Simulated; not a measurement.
Two isomers of C3H9BO: A = `CB(C)CO`, B = `CBOCC`.

Program: an electronic-structure code. Geometries: PBE0-D4/def2-TZVP. ΔE: electronic, gas phase. CBS: MP2 limit from def2 TZ/QZ plus the TZ coupled-cluster correction, frozen cores. Functionals use def2-TZVPP. B3LYP here is the variant with VWN-RPA as its local correlation; programs differ in this. Each species was taken in one conformer, which may not be the lowest.

Which isomer does CCSD(T)/CBS put lower? Give the gap. (An estimate is asked.)

The program gave: B, by 112.5 kJ/mol.

Give E(B) − E(A) in kJ/mol with B3LYP, MP2/def2-TZVPP, CCSD(T)/def2-TZVPP, B3LYP-D4, ωB97M-V, HF/def2-TZVPP, PBE-D4. (Estimate.)

The program gave: B3LYP -117.7, MP2/def2-TZVPP -115.5, CCSD(T)/def2-TZVPP -115.6, B3LYP-D4 -114.3, ωB97M-V -109.6, HF/def2-TZVPP -128.0, PBE-D4 -104.3. None reverses the order clearly.

Largest T1 diagnostic: 0.012.

The D4 term adds +3.3 kJ/mol with B3LYP and +1.8 kJ/mol with PBE0; it sums over pairs of atoms, weighted by their polarisabilities, and B3LYP, whose exchange is more repulsive, gets the larger term. In def2-TZVPP, CCSD(T) changes the Hartree–Fock value by +12.4 kJ/mol (the triples alone add +0.2 kJ/mol) and MP2 changes it by +12.4 kJ/mol.

Wall times of runs on species here (14 atoms): PBE-D4/def2-TZVPP single point (2 runs), 4.2 to 4.4 s each; CCSD(T)/def2-TZVPP single point (2 runs), 6.3 to 6.5 min each. They ran on 4 threads of Arm Neoverse N1 (where recorded). Some hosts were shared, and the program was a development build.
